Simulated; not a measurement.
Reactions of CH3FO (`OCF`).

Gas-phase electronic energies from the program, PBE0-D4/def2-TZVP geometries. CCSD(T)/CBS is the MP2 limit (def2-TZVPP, def2-QZVPP) plus CCSD(T) − MP2 in def2-TZVPP, frozen cores. This one scheme is used for every species, atoms too. No spin–orbit coupling; open shells (•) take unrestricted orbitals. Spin–orbit coupling would lower the free atoms: a little for Cl, F. Bonds to Se are less sure, by a few kJ/mol each and by 10 to 20 or more in all where they break to atoms, as the def2 sets lack core-valence functions. Scalar relativity is left out up to krypton. One conformer a species, not always the lowest.

| reaction | MP2/CBS(def2) (eV) |
| --- | --- |
| `OCF` + `NCN` → `NCNCO` + H–F | -0.28 |
| `OCF` + Cl• → `[O]CF`• + HCl | 0.47 |
| `OCF` + `N[SiH2]F` → `N[SiH](F)CF` + H₂O | -0.37 |
| `OCF` → `[CH]F` + H₂O | 3.87 |
| `OCF` + `O[SiH2][SeH]` → `FCO[SiH2][SeH]` + H₂O | -0.03 |
| `OCF` + `F[C](F)F`• → `[O]CF`• + trifluoromethane | 0.25 |
| `OCF` → `[CH2]F`• + `[OH]`• | 5.07 |
| `OCF` → `[CH2]` (triplet) + `OF` | 8.18 |
| `OCF` → `[CH2]O`• + F• | 5.57 |
| `OCF` + `N[SiH2]N` → `N[SiH2]NCO` + H–F | -0.12 |

Problem. Give the CCSD(T)/CBS values in the same order. (Best estimate.)

Solution. The calculation gave: -0.21, 0.27, -0.34, 3.63, -0.02, -0.02, 4.75, 7.89, 5.24, -0.06 eV.

Largest T1 diagnostic: 0.021, for `[O]CF`•.

Wall-clock times of runs on species here (2 to 13 atoms): PBE0-D4/def2-TZVPP single point (21 runs), 0.15 to 4.5 s each; PBE0-D4/def2-TZVP vibrational analysis (18 runs), 0.8 s to 2.3 min each. They ran on 2 to 4 threads of various AMD EPYC, Arm Neoverse and Intel Xeon processors (where recorded). Some hosts were shared with other jobs. The program was a development build.
